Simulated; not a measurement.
Reactions of ClHOSn, SMILES `[OH][Sn][Cl]`.

Calculated with an electronic-structure code (gas phase, PBE0-D4/def2-TZVP geometries, no zero-point term in ΔE). CCSD(T)/CBS adds triple-zeta CCSD(T) − MP2 to the extrapolated MP2 energy (def2 sets, frozen cores). This one scheme is used for every species. Elements past krypton have def2 core potentials. For Br, Sn, Ti outer-core shells are correlated without core-valence functions, which leaves a few kJ/mol of doubt a bond. Scalar relativity is left out up to krypton. Each species was taken in one conformer, which may not be the lowest.

```csv
reaction,CCSD(T)/CBS(def2) (kcal/mol)
`[OH][Sn][Cl]` + `F[Si](F)(S)S` → `[OH][Sn][SH]` + `F[Si](F)(S)Cl`,0.0
`[OH][Sn][Cl]` + `Brc1ccsc1` → `[OH][Sn][Br]` + `Clc1ccsc1`,-1.5
`[OH][Sn][Cl]` + `CC(C)O[SiH]` → `CC(C)[O][Sn][Cl]` + `O[SiH]`,-0.8
`[OH][Sn][Cl]` + `CO[SiH]([SiH3])S` → `[SH][Sn][Cl]` + `CO[SiH](O)[SiH3]`,?
`[OH][Sn][Cl]` + `[OH][Al-]1([OH])[O]C(C(F)(F)F)=CC(C(F)(F)F)=[O+]1` → `[OH][Sn-]1[O]C(C(F)(F)F)=CC(C(F)(F)F)=[O+]1` + `[OH][Al]([OH])[Cl]`,15.6
`[OH][Sn][Cl]` + `[OH][Ti]([F])([F])[Br]` → `[Cl][Sn][Br]` + `[OH][Ti]([OH])([F])[F]`,-12.7
`[OH][Sn][Cl]` + H₂S → `[OH][Sn][SH]` + HCl,?
`[OH][Sn][Cl]` + `N[SiH2]SS` → `[NH2][Sn][OH]` + `SS[SiH2]Cl`,13.1
`[OH][Sn][Cl]` + NH₃ → `[NH2][Sn][OH]` + HCl,?
```

Question: Fill in the missing values. (An estimate is asked.)

Answer: Computed: `[OH][Sn][Cl]` + `CO[SiH]([SiH3])S` → `[SH][Sn][Cl]` + `CO[SiH](O)[SiH3]`: -16.0 kcal/mol; `[OH][Sn][Cl]` + H₂S → `[OH][Sn][SH]` + HCl: +8.6 kcal/mol; `[OH][Sn][Cl]` + NH₃ → `[NH2][Sn][OH]` + HCl: +22.8 kcal/mol.

Largest T1 diagnostic: 0.023, for `[OH][Ti]([OH])([F])[F]`.

Wall-clock times of runs on species here (2 to 19 atoms): PBE0-D4/def2-TZVP relaxation (25 runs), 0.6 s to 4.1 min each on 2 to 11 threads, plus one NVIDIA H100 GPU for 4 of the runs; PBE0-D4/def2-TZVP vibrational analysis (22 runs), 1.5 s to 10 min each on 2 to 4 threads, plus one NVIDIA H100 GPU for one of the runs. They ran on various AMD EPYC, Arm Neoverse and Intel Xeon processors (where recorded). Some hosts and some GPUs were shared, and the program was a development build.
